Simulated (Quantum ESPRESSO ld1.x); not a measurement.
Values are calculated unless marked as measured or tabulated.
All-electron atom: Ra45+ in [Kr] 4d7. Code: ld1.x of Quantum ESPRESSO 7.5. Model: Dirac Kohn-Sham, PW91, spin-unpolarised, spherical densities, point nucleus; open shells fill j = l - 1/2 first.

Radial electron density D(r) = 4 pi r^2 rho(r):

```
   r/bohr * D(r) (the largest magnitude, 169, reaches the edge; | marks zero)
 0.001229 |       *
 0.001588 |          *
 0.002051 |              *
  0.00265 |                   *
 0.003423 |                         *
 0.004421 |                               *
 0.005711 |                                     *
 0.007377 |                                         *
  0.00953 |                                           *
  0.01231 |                                         *
   0.0159 |                                      *
  0.02054 |                                      *
  0.02653 |                                          *
  0.03455 |                                                  *
  0.04463 |                                                      *
  0.05765 |                                                  *
  0.07447 |                                           *
   0.0962 |                                             *
   0.1243 |                                                  *
   0.1605 |                                       *
   0.2074 |                      *
   0.2678 |                    *
    0.346 |                   *
   0.4469 |         *
   0.5773 | *
   0.7458 *
   0.9634 *
```

D(r) has 4 maxima, at r = 0.00953, 0.0446, 0.121, 0.302 bohr, and minima at 0.0193, 0.0800, 0.241 bohr, inside which lie 2.06, 11.03, 29.25 electrons.

The run behind this took 1.6 s of wall time on one thread (processor not recorded).
